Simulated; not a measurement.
Polarisabilities and homonuclear dispersion coefficients (atomic units). Calculated with a radial shooting solver on a logarithmic mesh with Libxc functionals: scalar-relativistic Kohn-Sham, LDA (Slater exchange, VWN5 correlation), spin-polarised, spherical densities, finite nucleus; open shells are filled with parallel spins first (spin-orbit coupling, left out, can overturn this in heavy ions); Fermi nuclear charge, rms radius of each element as measured or else 0.836 A^(1/3) + 0.57 fm. Response by self-consistent Sternheimer equations with the Hartree and adiabatic LDA kernel, the relativistic mass of each level held fixed and spin-orbit coupling left out. For heavy and open-shell atoms this level of theory can miss by tens of per cent. "Uncoupled" leaves out the induced potential. Quadrupole and octupole values are given only where no p, d or f shell is open.

Ge+: configuration [Ar] 3d10 4s2 4p1; alpha1 (bohr^3) 18.18; alpha1, uncoupled 28.67; C6 103.7
V: configuration [Ar] 3d3 4s2; alpha1 (bohr^3) 82.80; alpha1, uncoupled 155.2; C6 866.2; recommended alpha1 87 +/- 10
Cf+: configuration [Rn] 5f10 7s1; alpha1 (bohr^3) 49.05; alpha1, uncoupled 84.36; C6 437.9
Th: configuration [Rn] 6d2 7s2; alpha1 (bohr^3) 142.9; alpha1, uncoupled 197.3; C6 2565; recommended alpha1 217 +/- 54
Eu3+: configuration [Xe] 4f6; alpha1 (bohr^3) 6.058; alpha1, uncoupled 11.31; C6 34.38
Sn: configuration [Kr] 4d10 5s2 5p2; alpha1 (bohr^3) 59.33; alpha1, uncoupled 87.50; C6 640.9; recommended alpha1 53 +/- 6

Recommended values: Schwerdtfeger and Nagle, table of static dipole polarisabilities (2023 update), measured or computed.

Run times: 6 timed runs behind this needed 1.4 to 4.6 s of wall time each (median 2.7 s), on one thread (processor not recorded).
